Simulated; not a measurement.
A set of 12 reactions (substitution), with CCSD(T)/CBS values in kJ/mol:

```tsv
reaction	ΔE
`CC[N](C)[AlH2]` + `C=CS` → `C=CSCC` + `C[NH][AlH2]`	-31.6
`C=C(O)[Se][GaH2]` + CH₃OH → `C=C(O)OC` + `[GaH2][SeH]`	-15.8
`[CH3][Sb]([CH3])[SiH3]` + `[CH3][In]([OH])[Cl]` → `C[O][In]([CH3])[Cl]` + `[CH3][SbH][SiH3]`	77.3
`C[CH]([AlH2])B(O)Cl` + H–F → `C[CH](F)[AlH2]` + `OBCl`	137.5
`C=CCC` + `O=CN[SiH3]` → `C=CN([SiH3])C=O` + `CC`	14.9
`[CH3][GeH2][CH]=O` + `C[O][GeH]([NH2])[Cl]` → `C[NH][GeH]([Cl])[O]C` + `O=[CH][GeH3]`	74.1
`COC1=NC1` + `[NH2][Ga]([SH])[Cl]` → `C[NH][Ga]([SH])[Cl]` + `OC1=NC1`	3.2
`CB(Cl)CN` + `N=CS` → `NC/N=C/S` + `CBCl`	43.9
`B/C=C/CC` + `CC[O][Zr]([OH])([OH])[O]CC` → `CC[O][Zr]([OH])([O]CC)[O]CC` + `BC=C`	50.7
`C#C/C=C/C` + `N=O` → `CN=O` + `C#CC=C`	-2.8
`CN[CH2][SnH3]` + `[OH][Mg][SH]` → `C[S][Mg][OH]` + `N[CH2][SnH3]`	8.6
`C[SiH2]C(F)F` + `[NH]=[V]([NH2])([OH])[OH]` → `C[N]=[V]([NH2])([OH])[OH]` + `FC(F)[SiH3]`	45.1
```

Calculated with an electronic-structure code (gas phase, PBE0-D4/def2-TZVP geometries, no zero-point term in ΔE). CCSD(T)/CBS adds triple-zeta CCSD(T) − MP2 to the extrapolated MP2 energy (def2 sets, frozen cores). This one scheme is used for every species. Double bonds are as drawn, so ΔE can hold a change between cis and trans. DFT in def2-TZVPP. def2 core potentials past Kr. For Ga, Ge, In, Mg, Sb, Se, Sn, V, Zr outer-core shells are correlated without core-valence functions, which leaves a few kJ/mol of doubt a bond. Scalar relativity is left out up to krypton. One conformer a species, not always the lowest. Close contacts that the SMILES don't draw, and that count in the energies: Ga···O 2.18 Å in `C=C(O)[Se][GaH2]`; Cl···Al 2.56 Å in `C[CH]([AlH2])B(O)Cl`.

Q: Give the mean, mean absolute and largest difference (level minus CCSD(T)/CBS, kJ/mol) for: PBE-D4, PBE0-D4, ωB97X-V, ωB97M-V, B2PLYP, PBE, HF/def2-TZVPP, MP2/def2-TZVPP, SCS-MP2/def2-TZVPP, CCSD/def2-TZVPP, CCSD(T)/def2-TZVPP, MP2/def2-QZVPP, HF/CBS(def2), CCSD/CBS(def2). (An estimate is asked.)

A: Computed: 
```
             level  mean  mean absolute  largest
            PBE-D4  -4.1            4.2     -9.8
           PBE0-D4  -2.4            3.2    -11.2
           ωB97X-V  -3.8            5.3    -17.5
           ωB97M-V  -1.2            3.5     -9.2
            B2PLYP  -4.9            5.3    -20.3
               PBE  -5.4            5.7    -15.1
     HF/def2-TZVPP  -9.2           13.2    -50.9
    MP2/def2-TZVPP   1.4            5.2    -15.3
SCS-MP2/def2-TZVPP  -1.8            3.8    -16.6
   CCSD/def2-TZVPP  -1.4            3.6     -9.8
CCSD(T)/def2-TZVPP  -0.8            2.5     -5.7
    MP2/def2-QZVPP   1.9            5.4     15.1
      HF/CBS(def2)  -9.4           13.5    -51.0
    CCSD/CBS(def2)  -0.6            1.6     -6.9
```

The largest T1 diagnostic in the set is 0.030, for `[NH]=[V]([NH2])([OH])[OH]` (customary mark 0.02).

CCSD(T)/CBS is a level of theory with its own doubt, and the functionals carry their triple-zeta basis error, so these figures describe this set and don't rank the functionals.

Wall times of runs on species here (2 to 27 atoms): PBE-D4/def2-TZVPP single point (48 runs), 0.2 to 18 s each on 2 to 11 threads, plus one NVIDIA H100 GPU for 6 of the runs; wB97X-V/def2-TZVPP single point (48 runs), 0.4 to 22 s each on 2 to 11 threads, plus one NVIDIA H100 GPU for 6 of the runs; wB97M-V/def2-TZVPP single point (48 runs), 0.55 to 34 s each on 2 to 11 threads, plus one NVIDIA H100 GPU for 6 of the runs; MP2/def2-QZVPP single point (40 runs), 3.8 to 65 s each on 2 to 11 threads, plus one NVIDIA H100 GPU for 8 of the runs; CCSD(T)/def2-TZVPP single point (48 runs), 0.25 s to 9.3 min each on 2 to 11 threads, plus one NVIDIA H100 GPU for 8 of the runs; PBE0-D4/def2-TZVP vibrational analysis (31 runs), 1.2 s to 6.8 min each on 2 to 4 threads. They ran on various AMD EPYC, Arm Neoverse and Intel Xeon processors (where recorded). Some hosts and some GPUs were shared with other jobs. The program was a development build.
